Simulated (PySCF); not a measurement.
In(Cl)2(Me)(OH2) (CH5Cl2InO), SMILES O.[CH3][In]([Cl])[Cl] (of its parts, which are bonded in the computed structure), neutral, multiplicity 1. Atoms are numbered in the order given.

```xyz
10

In     0.0779     0.3564     0.0000
Cl     0.4942    -0.9676    -1.9611
Cl     0.4942    -0.9676     1.9611
C     -0.0552     2.5045     0.0000
H     -0.5923     2.8270    -0.9019
H     -0.5923     2.8270     0.9019
H      0.9606     2.9226     0.0000
O     -2.0309    -0.7004     0.0000
H     -1.9084    -1.2812    -0.7737
H     -1.9084    -1.2812     0.7737
```
Charge 0, spin multiplicity 1.

The structure is a stationary point at B3LYP-D3(BJ)/def2-SVP. The structure was generated by enumeration; whether it is a known compound was not checked. The def2 effective core potentials stand for the cores of In; spin–orbit coupling is left out.

Level of theory: ωB97X/def2-TZVP (PySCF).

ESP charges are fitted to the potential on shells at 1.4 to 2.0 van der Waals radii. Atomic charges (e):

```tsv
atom	ESP fit	Mulliken
In1	0.79	0.82
Cl2	___	-0.42
Cl3	___	-0.42
C4	-0.63	-0.59
H5	___	0.15
H6	___	0.15
H7	___	0.15
O8	-0.60	-0.58
H9	___	0.37
H10	___	0.37
```

Task: Some entries are withheld; supply them. (Estimate from the structure and the level; the computed values follow.)

Result: 
- Cl2, ESP fit: -0.40
- Cl3, ESP fit: -0.40
- H5, ESP fit: 0.17
- H6, ESP fit: 0.17
- H7, ESP fit: 0.17
- H9, ESP fit: 0.37
- H10, ESP fit: 0.37
